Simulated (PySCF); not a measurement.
SMILES CCO[C@]1(C)C[C@@H]1O, C6H12O2

Geometry:
```csv
atom,x (Å),y (Å),z (Å)
C1,0.438,-2.578,-1.041
C2,0.810,-1.148,-0.685
O3,-0.387,-0.431,-0.430
C4,-0.219,0.835,0.150
C5,0.326,1.911,-0.762
C6,0.120,0.867,1.625
C7,-1.288,1.154,1.159
O8,-2.303,0.243,1.391
H9,-0.222,-2.582,-1.904
H10,1.333,-3.148,-1.273
H11,-0.079,-3.051,-0.209
H12,1.457,-1.126,0.203
H13,1.355,-0.683,-1.518
H14,1.377,1.735,-0.985
H15,-0.233,1.920,-1.696
H16,0.230,2.882,-0.286
H17,0.721,1.681,1.998
H18,0.288,-0.077,2.122
H19,-1.658,2.169,1.230
H20,-2.071,-0.564,0.910
```

Level of theory: TDDFT LC-wPBE/def2-SVPD circular dichroism and optical rotation, one conformer, gas phase in PySCF. Geometry: GFN2-xTB.

The molecule is flexible and this is one conformer; a measurement averages over conformers.

Stereocentres: C4 R, C7 S.

Give the optical rotatory dispersion at 633, 589.3, 546, 436, 405, 365, 355 nm.

[α] in deg dm⁻¹ (g/mL)⁻¹:
```csv
λ (nm),origin-invariant length gauge,modified velocity gauge,length gauge (centre of mass),isotropic polarisability (au)
633,+3.2,+1.1,+3.2,78.8
589.3,+3.8,+1.4,+3.8,79.0
546,+4.6,+1.7,+4.6,79.3
436,+8.0,+3.2,+8.1,80.3
405,+9.8,+4.1,+9.8,80.8
365,+13.0,+5.7,+13.1,81.7
355,+14.1,+6.2,+14.2,81.9
```

And for the mirror image at 589.3 nm?

-3.8 deg dm⁻¹ (g/mL)⁻¹ (origin-invariant length gauge): the same size and the opposite sign.

What is the molar rotation [Φ] = [α]·M/100 of the geometry above at 589.3 nm?

With M = 116.16 g/mol, +4.4 deg cm² dmol⁻¹ (origin-invariant length gauge).

The first excitation lies at 7.44 eV (167 nm) with R = -4.8 × 10⁻⁴⁰ esu² cm² (velocity form).

Time and hardware: the PySCF run behind this (20 atoms in its input) took 2.2 min on one thread of Intel Xeon Platinum 8259CL, with a peak memory of 1 GiB. The host was shared with other jobs, which can slow a run.
